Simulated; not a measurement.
Calculated with an electronic-structure code (gas phase, PBE0-D4/def2-TZVP geometries, no zero-point term in ΔE). CCSD(T)/CBS is the MP2 limit (def2-TZVPP, def2-QZVPP) plus CCSD(T) − MP2 in def2-TZVPP, frozen cores. This one scheme is used for every species. DFT in def2-TZVPP. One conformer a species, not always the lowest.

Consider the hydrogenolysis of a B–C bond: `OBC(F)Cl` + H₂ → `BO` + `FCCl`.

Q: Is it downhill or uphill in electronic energy at CCSD(T)/CBS, and by how much? (Best estimate.)

A: The calculation gave: Downhill: ΔE = -9.6 kJ/mol.

Q: What do these levels give: r2SCAN0-D4, PBE, revPBE, r2SCAN, PBE0, CCSD/CBS(def2)? (Estimate.)

A: Computed: r2SCAN0-D4 -8.2, PBE -8.1, revPBE -14.2, r2SCAN -4.1, PBE0 -13.8, CCSD/CBS(def2) -15.0 kJ/mol.

Largest T1 diagnostic among the species: 0.014.

From PBE to PBE0 (25 % exact exchange), in def2-TZVPP and without D4, ΔE moves by −5.6 kJ/mol. In def2-TZVPP, CCSD(T) changes the Hartree–Fock value by +26.8 kJ/mol (the triples alone add +5.4 kJ/mol) and MP2 changes it by +29.1 kJ/mol. Leaving LDA and LC-ωPBE aside and taking each functional with its dispersion term where it has one, the values, not all of them listed here, spread over 16.6 kJ/mol, from BHLYP-D4 to revPBE-D4. LDA lies +13.4 kJ/mol from PBE without D4.

Wall times of runs on species here (2 to 8 atoms): revPBE-D4/def2-TZVPP single point (4 runs), 0.1 to 2.5 s each on 2 to 4 threads; MP2/def2-QZVPP single point, 22 s on 2 threads. They ran on Arm Neoverse V1 or Arm Neoverse V2 (where recorded). Some hosts were shared with other jobs. The program was a development build.
